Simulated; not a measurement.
Problem. Ionisation of the seaborgium ion Sg+, [Rn] 5f14 6d3 7s2, to [Rn] 5f14 6d3 7s1 as the strength of local exchange is varied. All-electron calculation, Dirac Kohn-Sham, Slater X-alpha exchange (alpha = 2/3 is LDA exchange), no correlation, spin-unpolarised, spherical densities, point nucleus; open shells fill j = l - 1/2 first. Program: a radial shooting solver on a logarithmic mesh with Libxc functionals.

| alpha | E(Sg+) (hartree) | exchange (hartree) | IE (eV) | -e of the level emptied (eV) | <r> of it (bohr) |
|---|---|---|---|---|---|
| 0.659 | -40789.7005 | -591.3708 | 16.819 | 13.066 (7s1/2) | 2.830 |
| 0.667 | -40796.8802 | -598.6601 | 16.890 | 13.134 (7s1/2) | 2.826 |
| 0.815 | -40929.9426 | -733.9884 | 18.235 | 14.414 (7s1/2) | 2.751 |
| 0.913 | -41018.3005 | -824.0943 | 19.154 | 15.296 (7s1/2) | 2.703 |
| 0.923 | -41027.3277 | -833.3110 | 19.249 | 15.387 (7s1/2) | 2.699 |
| ? | -40917.3362 | -721.1484 | 18.105 | 14.290 (7s1/2) | 2.758 |

Which alpha was used in the last row?

Solution. alpha = 0.801. NIST Atomic Spectra Database: 17.1 +/- 0.5 eV (semi-empirical). The Delta-SCF value meets it near alpha = 0.69. Spin polarisation and multiplet splitting are left out, so open shells lie too high by an amount that depends on their filling.

Beside tabulated values, note that spin-unpolarised runs miss the spin-polarisation part of the exchange energy of open shells.

Timing: 12 timed runs behind this took 0.22 to 0.3 s of wall time each (median 0.23 s), on one thread (processor not recorded).
